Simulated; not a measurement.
Reactions of `[AlH2][O]CCCl`.

Isolated molecules relaxed with PBE0-D4/def2-TZVP; ΔE leaves out vibrations. CCSD(T)/CBS is the MP2 limit (def2-TZVPP, def2-QZVPP) plus CCSD(T) − MP2 in def2-TZVPP, frozen cores. This one scheme is used for every species. def2 core potentials past Kr. For Te outer-core shells are correlated without core-valence functions, which leaves a few kJ/mol of doubt a bond. One conformer a species, not always the lowest.

(1) Order these by ΔE at CCSD(T)/CBS, lowest first. (Best estimate.)
A. `[AlH2][O]CCCl` + `CCO` → `CCOCCCl` + `[OH][AlH2]`
B. `[AlH2][O]CCCl` + `C=C` → `C=CC[O][AlH2]` + `CCl`
C. `[AlH2][O]CCCl` + CH₄ → `CC[O][AlH2]` + `CCl`
D. `[AlH2][O]CCCl` + H₂Te → `ClC[TeH]` + `C[O][AlH2]`

Largest T1 diagnostic: 0.013, for `C=CC[O][AlH2]`.

## Answers

(1) A (-3.8 kcal/mol), B (+0.3 kcal/mol), C (+3.7 kcal/mol), D (+5.8 kcal/mol).

Wall-clock times of runs on species here: PBE0-D4/def2-TZVP vibrational analysis (11 runs), 1.5 s to 3.3 min each. They ran on 2 to 4 threads of various AMD EPYC and Arm Neoverse processors (where recorded), plus one NVIDIA H100 GPU for one of the runs. Some shared hosts and GPUs; development build.
